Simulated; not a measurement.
`[CH3][Ga]([NH2])[SH]` + NH₃ → `[NH2][Ga]([NH2])[SH]` + CH₄  (ligand exchange at a Ga–C bond)

Isolated molecules relaxed with PBE0-D4/def2-TZVP; ΔE leaves out vibrations. CCSD(T)/CBS is the MP2 limit (def2-TZVPP, def2-QZVPP) plus CCSD(T) − MP2 in def2-TZVPP, frozen cores. This one scheme is used for every species. Functionals use def2-TZVPP. For Ga outer-core shells are correlated without core-valence functions, which leaves a few kJ/mol of doubt a bond. Scalar relativity is left out up to krypton. Each species was taken in one conformer, which may not be the lowest.

CCSD(T)/CBS gives -40.0 kJ/mol.

Problem. Another level gave -39.1 kJ/mol. Which?
A. HF/def2-TZVPP
B. RPA@PBE/def2-TZVPP
C. revPBE/def2-TZVPP
D. BHLYP/def2-TZVPP

Solution. B. RPA@PBE/def2-TZVPP -39.1, BHLYP -44.5, revPBE -34.4, HF/def2-TZVPP -50.2 kJ/mol.

Largest T1 diagnostic among the species: 0.012.

Leaving LDA and LC-ωPBE aside and taking each functional with its dispersion term where it has one, the values, not all of them listed here, spread over 9.3 kJ/mol, from BHLYP-D4 to PBE-D4. From BLYP to BHLYP (50 % exact exchange), in def2-TZVPP and without D4, ΔE moves by −5.1 kJ/mol. In def2-TZVPP, CCSD(T) changes the Hartree–Fock value by +9.8 kJ/mol (the triples alone add +0.9 kJ/mol) and MP2 changes it by +8.6 kJ/mol.

CCSD(T)/CBS has its own doubt, a few kJ/mol and more with outer-core shells, so smaller differences from it don't rank the levels.

Wall-clock times of runs on species here (4 to 10 atoms): PBE-D4/def2-TZVPP single point (4 runs), 0.3 to 3.6 s each on 2 to 4 threads; PBE0-D4/def2-TZVP vibrational analysis (4 runs), 1.7 s to 2 min each on 2 to 4 threads, plus one NVIDIA H100 GPU for one of the runs. They ran on AMD EPYC 7R13 or Arm Neoverse V2 (where recorded). Some hosts and some GPUs were shared, and the program was a development build.
